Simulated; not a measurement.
Cost and result up the ladder for InEt2(OiPr) (C7H17InO) (26 atoms). The state is a singlet with charge 0. Geometry: PBE0-D4/def2-SVP.

```xyz
26

In    0.650    0.300    1.086
C    -0.012    1.759    2.539
C    -1.057    2.711    1.973
H     0.863    2.294    2.942
H    -0.423    1.169    3.377
H    -1.469    3.371    2.756
H    -0.637    3.361    1.190
H    -1.896    2.168    1.513
C     2.310   -1.005    0.575
C     3.108   -0.524   -0.632
H     1.867   -1.996    0.382
H     2.954   -1.111    1.462
H     3.922   -1.225   -0.885
H     2.480   -0.426   -1.533
H     3.579    0.458   -0.458
O    -0.862    0.171   -0.263
C    -0.955   -0.775   -1.285
C    -1.816   -0.204   -2.402
C    -1.524   -2.087   -0.755
H     0.047   -1.003   -1.719
H    -2.824    0.018   -2.018
H    -1.907   -0.902   -3.250
H    -1.381    0.738   -2.768
H    -0.870   -2.507    0.027
H    -2.515   -1.910   -0.306
H    -1.630   -2.844   -1.549
```

The program on 4 threads of Arm Neoverse V1 on a shared host. Times are rough, and most runs start from the orbitals of an earlier one. PBE0-D4/def2-TZVP serves as the yardstick here, not as an exact answer. Differences are given only for rows in sets of like size (and for xTB, whose basis is part of the method), since another set adds its own error. Binding counts from free atoms at the same level (In doublet, C triplet, H doublet, O triplet; other spins of the atoms weren't run), without zero-point energy or a counterpoise term.

In the def2 sets In takes a core potential; there is no spin–orbit coupling. LC-ωPBE has ω = 0.4 bohr⁻¹. Correlated methods freeze 12 core orbitals; core or outer-core shells of In are correlated, in sets that lack core-valence functions. The rows differ in basis, and correlated rows in double-zeta sets carry the largest basis error.

Correlated methods converge slowly with the basis, most of all in double-zeta sets.

| level | functions | wall time | binding energy per atom (eV) | difference from PBE0-D4/def2-TZVP (eV) |
| --- | --- | --- | --- | --- |
| PBE-D4/def2-SVP | 223 | 4.3 s | 4.03 | – |
| MP2/def2-SVP | 223 | 6.5 s | 3.81 | – |
| PBE0-D4/def2-SVP | 223 | 7 s | 3.98 | – |
| PBE-D4/def2-TZVP | 400 | 8.5 s | 4.00 | 0.05 |
| revPBE-D4/def2-TZVP | 400 | 8.5 s | 3.91 | -0.04 |
| LC-ωPBE/def2-TZVP (with forces) | 400 | 15 s | 3.93 | -0.02 |
| PBE0-D4/def2-TZVP | 400 | 16 s | 3.95 | 0.00 |
| r2SCAN-D4/def2-TZVP | 400 | 16 s | 3.94 | -0.01 |
